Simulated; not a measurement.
All-electron atom: Fr3+ in [Hg] 6p4 (the NIST ground configuration). All-electron calculation, Dirac Kohn-Sham, PBE, spin-unpolarised, spherical densities, finite nucleus; open shells fill j = l - 1/2 first; Fermi nuclear charge, rms radius 5.6951 fm. Program: a radial shooting solver on a logarithmic mesh with Libxc functionals.

Radial electron density D(r) = 4 pi r^2 rho(r):

r (bohr),D(r) (e/bohr)
0.0005782,7.823
0.0006732,9.764
0.0007774,12.01
0.0009051,14.88
0.001045,18.17
0.001217,22.34
0.001417,27.31
0.001636,32.86
0.001905,39.69
0.0022,47.11
0.002561,55.97
0.002957,65.26
0.003443,75.86
0.004008,86.99
0.004629,97.60
0.005388,108.3
0.006223,117.3
0.007245,124.9
0.008434,129.7
0.00974,131.2
0.01134,129.7
0.0131,125.8
0.01524,120.6
0.01775,116.5
0.0205,115.8
0.02386,120.3
0.02756,130.0
0.03208,144.1
0.03705,157.1
0.04313,165.3
0.05021,164.0
0.05799,154.2
0.06751,140.7
0.07796,133.0
0.09076,136.4
0.1057,148.9
0.122,158.4
0.1421,153.5
0.1641,133.0
0.191,107.1
0.2206,94.32
0.2568,98.74
0.2989,109.3
0.3452,108.4
0.4019,90.43
0.4642,66.01
0.5404,45.69
0.6291,35.96
0.7265,32.39
0.8458,28.45
0.9768,22.67
1.137,16.12
1.324,11.08
1.529,8.032
1.78,5.859
2.055,4.133
2.393,2.508
2.763,1.317
3.217,0.5410
3.745,0.1742
4.325,0.04569
5.035,0.008009
5.815,0.001079

D(r) has 4 maxima, at r = 0.00974, 0.0456, 0.127, 0.319 bohr, and minima at 0.0195, 0.0805, 0.228 bohr, inside which lie 2.05, 10.94, 30.11 electrons.

Timing: the run behind this took 0.16 s on one thread (processor not recorded).
